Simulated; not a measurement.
Question: All-electron atom: Ra64+ in [Ar] 3d6. All-electron calculation, Dirac Kohn-Sham, relativistic LDA (MacDonald-Vosko exchange, VWN5 correlation), spin-unpolarised, spherical densities, finite nucleus; open shells fill j = l - 1/2 first; Fermi nuclear charge, rms radius 5.7211 fm. Program: a radial shooting solver on a logarithmic mesh with Libxc functionals. Some entries of the table are withheld. Estimate them.

orbital  occ.  eigenvalue (hartree)  <1/r> (bohr^-1)
1s1/2       2             -3955.984            112.8
2s1/2       2             -859.1308              (1)
2p1/2       2                   (2)              (3)
2p3/2       4                   (4)              (5)
3s1/2       2                   (6)            10.83
3p1/2       2             -311.0195            10.74
3p3/2       4             -282.9725            8.964
3d3/2       4             -268.1346              (7)
3d5/2       2             -262.0515              (8)

Answer: 
(1) 2s1/2 <1/r> (bohr^-1): 28.40
(2) 2p1/2 eigenvalue (hartree): -835.3270
(3) 2p1/2 <1/r> (bohr^-1): 28.33
(4) 2p3/2 eigenvalue (hartree): -722.9891
(5) 2p3/2 <1/r> (bohr^-1): 21.68
(6) 3s1/2 eigenvalue (hartree): -321.0101
(7) 3d3/2 <1/r> (bohr^-1): 8.839
(8) 3d5/2 <1/r> (bohr^-1): 8.463

The calculation behind this took 0.09 s on one thread (processor not recorded).
